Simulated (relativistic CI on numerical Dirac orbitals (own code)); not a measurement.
Computed by Dirac-Coulomb-Breit CI, orbitals from a KLI potential per configuration, QED by a radiative potential, unscaled Slater integrals (own radial code, finite nucleus).

Configurations in the expansion (outside the closed core [Kr]): 4d10 4f14 5s2, 4d10 4f14 5s 5p, 4d10 4f14 5s 5d, 4d10 4f14 5s 5f, 4d10 4f14 5s 5g, 4d10 4f13 5s2 5p, 4d10 4f14 5p 5d, 4d10 4f14 5s 6s, 4d10 4f13 5s2 5d, 4d10 4f14 5p 5g, 4d10 4f14 5d 5f, 4d10 4f14 5s 6p, 4d10 4f13 5s2 5f, 4d9 4f14 5s2 5p, 4d10 4f14 5s 6d, 4d10 4f13 5s2 6s, 4d10 4f14 5p2, 4d10 4f13 5p3, 4d10 4f14 5d2, 4d10 4f13 5p 5d2, 4d10 4f14 5f2, 4d10 4f13 5p 5f2, 4d10 4f14 5p 5f, 4d10 4f13 5p2 5f, 4d10 4f14 5g2, 4d10 4f13 5p 5g2, 4d10 4f14 5d 5g, 4d10 4f13 5p 5d 5g. Double excitations out of closed p, d and f shells are left out; levels of such configurations are missing from the list, as are those of other unlisted configurations, and high levels can miss mixing partners. These lack a partner that the ground configuration has and come out too high: 4d10 4f13 5s2 5d, 4d9 4f14 5s2 5p, 4d10 4f13 5s2 6s, 4d10 4f13 5s2 5f.

At this charge energies of transitions that change n are usually good to better than 1 %, and those within a shell (Δn = 0) to a few per cent.

Outline of the computed level scheme of Mc LIV. Lowest level of each configuration: 4d10 4f14 5s2 1S_0 at 0.00 eV; 4d10 4f14 5s 5p 3P°_0 at 107.79 eV; 4d10 4f14 5p2 3P_0 at 241.73 eV; 4d10 4f13 5s2 5p 3D_3 at 522.66 eV; 4d10 4f14 5s 5d 3D_1 at 628.11 eV; 4d10 4f14 5p 5d 3F°_2 at 743.48 eV; 4d10 4f14 5s 5f 3F°_2 at 904.89 eV; 4d10 4f14 5p 5f 3G_3 at 1020.58 eV; 4d10 4f13 5s2 5d 3P°_2 at 1039.07 eV.

Some strong electric-dipole decays among the lowest 43 levels: 4d10 4f14 5p 5d 3D°_1 → 4d10 4f14 5p2 3P_0 (1.0e+13 s⁻¹); 4d10 4f14 5p2 1S_0 → 4d10 4f14 5s 5p 1P°_1 (9.7e+12 s⁻¹); 4d10 4f14 5s 5d 3D_2 → 4d10 4f14 5s 5p 3P°_1 (9.1e+12 s⁻¹); 4d10 4f13 5s2 5d 3H°_5 → 4d10 4f13 5s2 5p 3G_4 (8.0e+12 s⁻¹); 4d10 4f14 5s 5p 1P°_1 → 4d10 4f14 5s2 1S_0 (7.2e+12 s⁻¹); 4d10 4f14 5p2 3P_2 → 4d10 4f14 5s 5p 1P°_1 (5.3e+12 s⁻¹); 4d10 4f13 5s2 5d 3F°_3 → 4d10 4f13 5s2 5p 3D_3 (5.3e+12 s⁻¹); 4d10 4f14 5s 5d 3D_1 → 4d10 4f14 5s 5p 3P°_0 (5.2e+12 s⁻¹).

LS names give the leading component of a level, which can be under half, so a name can repeat, a term be missing and a line seem to break the LS rules.

Timing: the run behind this took 12 s (wall time) on one thread of Arm Neoverse N1. The host was shared with other jobs.
